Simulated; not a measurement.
The numbers below are computed, except where a source is named.
All-electron atom: Lr3+ in [Rn] 5f14.

Level of theory: scalar-relativistic Kohn-Sham, Slater X-alpha with alpha = 0.605, spin-polarised, spherical densities, point nucleus (a radial shooting solver on a logarithmic mesh with Libxc functionals).

Energy parts (Ry):
part                    energy
total              -74933.7348
kinetic             93878.6468
electron-nucleus  -194991.3907
Hartree             27181.4719
exchange            -1002.4629

Orbitals (lengths in bohr, moments of r in powers of bohr):
orbital  occ.  eigenvalue (Ry)      <r^2>
1s          2        -11329.12  0.0001858
2s          2        -2216.695   0.002737
2p          6        -1749.852   0.002645
3s          2        -579.7434    0.01765
3p          6        -453.6280    0.02004
3d         10        -364.2552    0.01689
4s          2        -157.9910    0.07971
4p          6        -117.1126    0.09698
4d         10        -83.10336     0.1047
4f         14        -49.34533    0.09773
5s          2        -38.28942     0.3196
5p          6        -25.03270     0.4194
5d         10        -13.21163     0.5626
5f         14         -2.52182      1.203
6s          2         -6.91733      1.535
6p          6         -3.88655      2.525

The highest occupied level is 5f at -34.311 eV. The density falls to 0.001 e/bohr^3 at r = 3.26 bohr. Summed over all electrons, <r^2> = 47.35 bohr^2, which gives a Langevin (diamagnetic) susceptibility term of -37.5 x 10^-6 cm^3/mol. For comparison, the ionisation energy in NIST's Atomic Spectra Database is 43.6 eV (semi-empirical). In exact Kohn-Sham theory the highest level is minus the ionisation energy, but local and semilocal functionals leave it too shallow, through self-interaction and a potential that decays too fast; potentials with the right tail come closer.

Beside tabulated values, note that scalar-relativistic runs lack spin-orbit coupling.

Cost: the calculation behind this took 0.63 s of wall time on one thread (processor not recorded).
